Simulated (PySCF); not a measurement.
These 3 structures share the formula C3H5F. Method used: PBE0-D3(BJ)/def2-SVP geometry optimisation, gas phase (PySCF). One conformer each; no zero-point energy, no entropy. No frequencies were run at this level. Point groups hold within 0.08 Å.

Question: Rank from lowest to highest electronic energy at this level (kcal/mol).
A. 2-fluoropropene (`C=C(F)C`)
B. `C/C=C/F`
C. `[CH2:1]=[CH:2][CH2:3][F:4]` with C1–C2–C3–F4 0°

Answer: A (0.0), B (4.1), C (8.3).

| SMILES | E (Eh) | E rel (kcal/mol) | dipole (D) | point group | A, B, C (MHz) |
| --- | --- | --- | --- | --- | --- |
| C=C(C)F | -216.74898 | 0.0 | 1.49 | Cs | 10204, 9108, 4962 |
| C/C=C/F | -216.74249 | 4.1 | 1.59 | Cs | 43498, 3883, 3646 |
| C=CCF | -216.73581 | 8.3 | 1.64 | Cs | 17446, 6031, 4612 |

***

Isomers of CH3Cl3Ge. Computed, not measured: PBE0-D3(BJ)/def2-SVP geometry optimisation, gas phase (PySCF). One conformer each; no zero-point energy, no entropy. No frequencies were run at this level. Point groups hold within 0.08 Å.

Task: Rank from lowest to highest electronic energy at this level (kJ/mol).
A. GeMeCl3, `[Cl][Ge]([Cl])([CH3])[Cl]`
B. `Cl[C](Cl)(Cl)[GeH3]`

Result: A (0.0), B (462.9).

```csv
SMILES,E (Eh),E rel (kJ/mol),dipole (D),point group,"A, B, C (MHz)"
[CH3][Ge]([Cl])([Cl])[Cl],-3496.18631,0.0,2.79,near C3v,"1577, 1574, 1204"
Cl[C](Cl)(Cl)[GeH3],-3496.01000,462.9,1.50,C3v,"1669, 1112, 1112"
```

Time and hardware: 5 timed runs behind this (PBE0-D3(BJ)/def2-SVP geometry optimisation; inputs of 8 to 9 atoms) took 13 to 93 s of wall time each (median 15 s), on one thread of AMD EPYC or Arm Neoverse V1 (where recorded). Some hosts were shared, so the times are rough.
